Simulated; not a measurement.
Ideal-gas functions of `N=[C](N)[AlH][F]` at 400 K and 1 bar, from a frequency run at PBE0-D4/def2-TZVP.

Molar mass 90.04 g/mol, point group C1 (symmetry number 1), electronic degeneracy 1, moments of inertia 61.147, 201.58, 262.545 u Å². Harmonic wavenumbers (cm⁻¹, unscaled): 75, 113, 261, 279, 317, 403, 498, 600, 621, 664, 850, 867, 1112, 1163, 1380, 1616, 1649, 1953, 3523, 3568, 3726.

Use S(trans) = R[1.5 ln M + 2.5 ln T − 1.1517]; rotational temperatures θ = 24.2544 K / I; S(rot) = R[ln(√π/σ · √(T³/θAθBθC)) + 1.5]; for each mode x = 1.438777 ν̃/T, S = R[x/(eˣ − 1) − ln(1 − e⁻ˣ)] and H = RT x/(eˣ − 1); 1 cm⁻¹ = 0.0119627 kJ/mol; R = 8.31446 J/(mol·K).

By hand: the entropy, in J/(mol·K).

Translation 171.1. Rotation: θ = 0.3967, 0.1203, 0.0924 K, giving 114.5. Vibration, mode by mode: 19.23, 15.86, 9.14, 8.63, 7.66, 5.92, 4.50, 3.36, 3.17, 2.81, 1.65, 1.58, 0.77, 0.67, 0.35, 0.17, 0.15, 0.06, 0.00, 0.00, 0.00, in all 85.7. Electronic 0.0. Sum 371.3 J/(mol·K).

By hand: H − E and G − E in kJ/mol, counted from the electronic energy.

Zero-point energy ½ × 25238 × 0.0119627 = 151.0; thermal vibration 18.3; translation, rotation and pV give 4 RT = 13.3. H − E = 182.6 kJ/mol, and G − E = 182.6 − 400 × 371.3/1000 = 34.1 kJ/mol.

Vibration gives 23 % of the entropy, 35.1 J/(mol·K) of it from the modes under 150 cm⁻¹: soft modes count most, and the harmonic formula is weakest for them. The sum counts one conformer and one mirror image; others add a mixing term.

Wall-clock times of runs on this molecule (9 atoms): PBE0-D4/def2-TZVP relaxation, 53 s; PBE0-D4/def2-TZVP vibrational analysis, 3.1 min. They ran on 2 threads of Arm Neoverse V2. The hosts were shared, so the times are rough. The program was a development build.
